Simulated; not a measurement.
The numbers below are computed, except where a source is named.
Ionisation ladder of iridium, from Ir XXIII to Ir XLIV. Each ion is in the ground configuration listed by NIST, and IE = E(next ion) - E(this ion). Code: a radial shooting solver on a logarithmic mesh with Libxc functionals. Model: Dirac Kohn-Sham, PBE, spin-unpolarised, spherical densities, finite nucleus; open shells fill j = l - 1/2 first; Fermi nuclear charge, rms radius 5.4032 fm.

species         configuration  E (hartree)  IE, Delta-SCF (eV)  -e(HOMO) (eV)   HOMO  <r> HOMO (bohr)  IE, NIST (eV)    kind  error (eV)
Ir XXIII        [Kr] 4d10 4f9  -17654.6213              650.00         626.84  4f7/2            0.459            670  theory       -20.0
Ir XXIV         [Kr] 4d10 4f8  -17630.7342              697.12         673.36  4f7/2            0.451            720  theory       -22.9
Ir XXV          [Kr] 4d10 4f7  -17605.1154              745.42         721.08  4f7/2            0.444            770  theory       -24.6
Ir XXVI         [Kr] 4d10 4f6  -17577.7217              799.57         774.50  4f5/2            0.434            820  theory       -20.4
Ir XXVII        [Kr] 4d10 4f5  -17548.3381              850.48         824.83  4f5/2            0.427            870  theory       -19.5
Ir XXVIII       [Kr] 4d10 4f4  -17517.0837              902.51         876.31  4f5/2            0.421            920  theory       -17.5
Ir XXIX         [Kr] 4d10 4f3  -17483.9171              955.65         928.90  4f5/2            0.415            980  theory       -24.3
Ir XXX          [Kr] 4d10 4f2  -17448.7976              1009.9         982.59  4f5/2            0.409           1030  theory       -20.1
Ir XXXI         [Kr] 4d10 4f1  -17411.6849              1065.2         1037.4  4f5/2            0.404           1080  theory       -14.8
Ir XXXII            [Kr] 4d10  -17372.5396              1331.8         1305.3  4d5/2            0.423           1331  theory        +0.8
Ir XXXIII            [Kr] 4d9  -17323.5955              1385.4         1358.5  4d5/2            0.420           1381  theory        +4.4
Ir XXXIV             [Kr] 4d8  -17272.6841              1439.5         1412.3  4d5/2            0.416           1436  theory        +3.5
Ir XXXV              [Kr] 4d7  -17219.7833              1494.2         1466.8  4d5/2            0.413           1493  theory        +1.2
Ir XXXVI             [Kr] 4d6  -17164.8717              1549.5         1521.8  4d5/2            0.410           1548  theory        +1.5
Ir XXXVII            [Kr] 4d5  -17107.9277              1605.4         1577.4  4d5/2            0.407           1603  theory        +2.4
Ir XXXVIII           [Kr] 4d4  -17048.9305              1685.7         1656.9  4d3/2            0.398           1684  theory        +1.7
Ir XXXIX             [Kr] 4d3  -16986.9836              1743.5         1714.5  4d3/2            0.395           1739  theory        +4.5
Ir XL                [Kr] 4d2  -16922.9108              1801.9         1772.6  4d3/2            0.392           1801  theory        +0.9
Ir XLI               [Kr] 4d1  -16856.6917              1860.9         1831.3  4d3/2            0.389           1857  theory        +3.9
Ir XLII                  [Kr]  -16788.3067              2086.9         2058.1  4p3/2            0.398           2083  theory        +3.9
Ir XLIII    [Ar] 3d10 4s2 4p5  -16711.6155              2144.7         2115.7  4p3/2            0.396           2139  theory        +5.7
Ir XLIV     [Ar] 3d10 4s2 4p4  -16632.7993              2202.8         2173.7  4p3/2            0.394           2201  theory        +1.8

Reference values: NIST Atomic Spectra Database (exp. = measured, semi-emp. = semi-empirical, theory = theoretical value adopted there). The ionisation energy per charge of the ion left behind rises most, in proportion, at Ir XXXII ([Kr] 4d10), from 34.361 to 41.620 eV. Spin polarisation and multiplet splitting are left out, so open shells lie too high by an amount that depends on their filling.

Beside tabulated values, note that spin-unpolarised runs miss the spin-polarisation part of the exchange energy of open shells.

Timing: 23 timed runs behind this took 0.12 to 0.17 s of wall time each (median 0.14 s), on one thread (processor not recorded).
